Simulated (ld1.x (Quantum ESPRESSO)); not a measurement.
**LDA (PZ) TM semilocal dataset for uranium, scalar-relativistic all-electron reference.**

ld1.x (Quantum ESPRESSO) 7.5 was run on this input:

```
&input
   title='U', zed=92., rel=1, dft='PZ', iswitch=3,
   config='[Rn] 5f2 6d2 7s2 7p0',
   nld=4, rlderiv=3.85, eminld=-6.0, emaxld=5.0, deld=0.02
 /
 &inputp
   pseudotype=1, tm=.true., lloc=0,
   nlcc=.false.,
   file_pseudopw='U.pp', file_wfcaegen='ae.wfc', file_wfcncgen='nc.wfc'
 /
4
6P  2  1   6.00   0.00  3.15  3.15  0.0
6D  3  2   2.00   0.00  3.55  3.55  0.0
5F  4  3   2.00   0.00  1.70  1.70  0.0
6S  1  0   2.00   0.00  1.35  1.35  0.0
 &test
   configts(1)='5f2 6s2 6p6 6d2 7s2 7p0'
 /
```

Command:

```bash
ld1.x < U.in > U.out
```

The program printed (shortened: banner, matrices, multipoles, cross overlaps and the repeated all-electron block are left out):

```
Program LD1 v.7.5
     --------------------------- All-electron run ----------------------------

     U
     scalar relativistic calculation

     atomic number is 92.00
     dft =PZ   lsd =0 sic =0 latt =0  beta=0.20 tr2=1.0E-14
     Exchange-correlation= PZ
                           (   1   1   0   0   0   0   0)
     mesh =1291 r(mesh) =  99.80432 a.u. xmin = -7.00 dx = 0.01250
     1 Ry =  13.60569312 eV, c = 137.03599908

     n l     nl                  e(Ry)          e(Ha)          e(eV)
     1 0     1S 1( 2.00)     -8527.9654     -4263.9827   -116028.8805
     2 0     2S 1( 2.00)     -1594.8737      -797.4368    -21699.3620
     2 1     2P 1( 6.00)     -1324.6653      -662.3326    -18022.9889
     3 0     3S 1( 2.00)      -402.9227      -201.4613     -5482.0420
     3 1     3P 1( 6.00)      -327.9658      -163.9829     -4462.2018
     4 0     4S 1( 2.00)      -102.8731       -51.4366     -1399.6599
     4 1     4P 1( 6.00)       -78.3968       -39.1984     -1066.6426
     3 2     3D 1(10.00)      -263.0720      -131.5360     -3579.2767
     5 0     5S 1( 2.00)       -23.1544       -11.5772      -315.0322
     5 1     5P 1( 6.00)       -15.5602        -7.7801      -211.7067
     4 2     4D 1(10.00)       -53.8295       -26.9148      -732.3882
     6 0     6S 1( 2.00)        -3.7402        -1.8701       -50.8887
     5 2     5D 1(10.00)        -7.5914        -3.7957      -103.2864
     4 3     4F 1(14.00)       -27.7728       -13.8864      -377.8684
     6 1     6P 1( 6.00)        -1.8702        -0.9351       -25.4458
     5 3     5F 1( 2.00)        -0.4785        -0.2392        -6.5097
     6 2     6D 1( 2.00)        -0.2385        -0.1193        -3.2454
     7 0     7S 1( 2.00)        -0.3502        -0.1751        -4.7651
     7 1     7P 1( 0.00)        -0.0964        -0.0482        -1.3114

     final scf error:  5.2E-15 reached in  38 iterations

     Etot =  -55930.062936 Ry,  -27965.031468 Ha, -760967.272654 eV

     Ekin =   65848.876166 Ry,   32924.438083 Ha,  895919.601603 eV
     Encl = -141656.127307 Ry,  -70828.063653 Ha,-1927329.797130 eV
     Eh   =   20792.757483 Ry,   10396.378742 Ha,  282899.877501 eV
     Exc  =    -915.569278 Ry,    -457.784639 Ha,  -12456.954628 eV

     normalization and overlap integrals

     s(1S/1S) =  1.000000  <r> =   0.0136  <r2> =    0.0003  r(max) =   0.0082
     s(2S/2S) =  1.000000  <r> =   0.0573  <r2> =    0.0039  r(max) =   0.0481
     s(2P/2P) =  1.000000  <r> =   0.0534  <r2> =    0.0035  r(max) =   0.0414
     s(3S/3S) =  1.000000  <r> =   0.1479  <r2> =    0.0250  r(max) =   0.1375
     s(3P/3P) =  1.000000  <r> =   0.1522  <r2> =    0.0269  r(max) =   0.1392
     s(4S/4S) =  1.000000  <r> =   0.3203  <r2> =    0.1157  r(max) =   0.3060
     s(4P/4P) =  1.000000  <r> =   0.3452  <r2> =    0.1353  r(max) =   0.3257
     s(3D/3D) =  1.000000  <r> =   0.1384  <r2> =    0.0224  r(max) =   0.1140
     s(5S/5S) =  1.000000  <r> =   0.6661  <r2> =    0.4959  r(max) =   0.6317
     s(5P/5P) =  1.000000  <r> =   0.7503  <r2> =    0.6317  r(max) =   0.7070
     s(4D/4D) =  1.000000  <r> =   0.3582  <r2> =    0.1476  r(max) =   0.3298
     s(6S/6S) =  1.000000  <r> =   1.4532  <r2> =    2.3575  r(max) =   1.3374
     s(5D/5D) =  1.000000  <r> =   0.8804  <r2> =    0.8797  r(max) =   0.7911
     s(4F/4F) =  1.000000  <r> =   0.3546  <r2> =    0.1473  r(max) =   0.2839
     s(6P/6P) =  1.000000  <r> =   1.7855  <r2> =    3.5861  r(max) =   1.5931
     s(5F/5F) =  1.000000  <r> =   1.4007  <r2> =    2.4152  r(max) =   1.0416
     s(6D/6D) =  1.000000  <r> =   3.0118  <r2> =   10.7592  r(max) =   2.3180
     s(7S/7S) =  1.000000  <r> =   3.8875  <r2> =   17.0631  r(max) =   3.3308
     s(7P/7P) =  1.000000  <r> =   5.7246  <r2> =   37.5406  r(max) =   4.7266

     ------------------------ End of All-electron run ------------------------

     --------------------- Generating NC pseudopotential ---------------------

      Generating local pot.: lloc=0, matching radius rcloc =   1.3500

      Wfc   6P  rcut= 3.168  Using Troullier-Martins method

      Wfc   6D  rcut= 3.590  Using Troullier-Martins method

      Wfc   5F  rcut= 1.696  Using Troullier-Martins method

     ------------------- End of pseudopotential generation -------------------

     Computing logarithmic derivative in   3.84580

       Warning: n=3, l=1 expected 1 nodes, found 0
       Setting wfc to zero for this iteration
       (This warning will only be printed once per wavefunction)

     Computing logarithmic derivative in   3.84580
     Computing the partial wave expansion
       no projector for channel:   0
     R is outside the sphere for l=    1 j= 0.00
     R is outside the sphere for l=    2 j= 0.00
     R is outside the sphere for l=    3 j= 0.00

     ---------------------- Testing the pseudopotential ----------------------

     U
     scalar relativistic calculation

     atomic number is 92.00   valence charge is 14.00
     dft =PZ   lsd =0 sic =0 latt =0  beta=0.20 tr2=1.0E-14
     mesh =1291 r(mesh) =  99.80432 xmin = -7.00 dx = 0.01250

     n l     nl             e AE (Ry)        e PS (Ry)    De AE-PS (Ry)
     4 3     5F   1( 2.00)       -0.47845       -0.47845       -0.00000
     1 0     6S   1( 2.00)       -3.74025       -3.74029        0.00004
     2 1     6P   1( 6.00)       -1.87024       -1.87024       -0.00000
     3 2     6D   1( 2.00)       -0.23853       -0.23853        0.00000
     2 0     7S   1( 2.00)       -0.35023       -0.35834        0.00811  !
     3 1     7P   1( 0.00)       -0.09638       -0.09638        0.00000

     eps = 5.8E-15  iter = 15

     Etot =  -55930.062936 Ry,  -27965.031468 Ha, -760967.272654 eV
     Etotps =  -103.197113 Ry,     -51.598556 Ha,   -1404.068245 eV

     Ekin =      40.975060 Ry,      20.487530 Ha,     557.494095 eV
     Encl =    -206.370416 Ry,    -103.185208 Ha,   -2807.812544 eV
     Ehrt =      85.936195 Ry,      42.968098 Ha,    1169.221503 eV
     Ecxc =     -11.660389 Ry,      -5.830194 Ha,    -158.647671 eV
     Epseu=     -12.077564 Ry,      -6.038782 Ha,    -164.323628 eV

     ---------------------- End of pseudopotential test ----------------------
```

Generation and configuration tests took about 8.1 s on one core of a shared server CPU.
